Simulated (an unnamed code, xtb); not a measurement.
Stretching the Mg1–H2 bond in CH4Mg (SMILES [CH3][MgH]) (multiplicity 1 held, fragments rigid). Energies count from the point at 1.704 Å.
Geometry at that point (charge 0, multiplicity 1):
```xyz
6

Mg    -0.728    -0.389    -0.107
H     -2.219    -1.185    -0.328
C      1.099     0.587     0.162
H      1.572     0.308     1.109
H      0.981     1.674     0.170
H      1.809     0.346    -0.635
```

Restricted levels (R-, RO-) in cc, def2 and unpolarised 6-31G sets keep to the state of the molecule at rest. Unrestricted levels (U-) break spin symmetry where that is lower. Active spaces are followed from a long bond inwards. Curves can end on different states.

Frozen-core correlation.

The values were computed with the unnamed code; xtb for the GFN methods. Each number belongs to the level named beside it. The GFN methods have no spin term and hold the electronic entropy of 300 K.

| level | energy at R = 5.454 Å (kcal/mol) |
|---|---|
| GFN2-xTB | 76.57 |
| U-HF/def2-SVPD | 51.90 |
| R-CCSD/def2-SVPD | 74.63 |
| U-CCSD/def2-SVPD | 69.91 |
| R-CCSDT/def2-SVPD | 70.09 |
| CASSCF(2,2)/def2-SVPD | (withheld) |
| FIC-NEVPT4(SD) on CASSCF(2,2)/def2-SVPD | 69.42 |
| FIC-MRCISD on CASSCF(2,2)/def2-SVPD | 69.06 |
| FIC-MRCISD+Q on CASSCF(2,2)/def2-SVPD | 69.99 |

At this length R-CCSD ends too high (74.63 kcal/mol, against 70.09 for R-CCSDT and 69.99 for FIC-MRCISD+Q), which is a failure of CCSD on a closed-shell reference and not the bond's true energy.

**Question.** What belongs in the gaps?

**Answer.** 
- CASSCF(2,2)/def2-SVPD, energy at R = 5.454 Å (kcal/mol): 62.07

Doubts at one or more of the structures used: a spin-contaminated determinant (U-HF/def2-SVPD, U-CCSD/def2-SVPD); other coupled-cluster roots lie near (R-CCSD/def2-SVPD, R-CCSDT/def2-SVPD); T1 above 0.05 (R-CCSD/def2-SVPD, R-CCSDT/def2-SVPD); a restricted determinant that unrestricted orbitals would lower (R-CCSD/def2-SVPD, R-CCSDT/def2-SVPD).
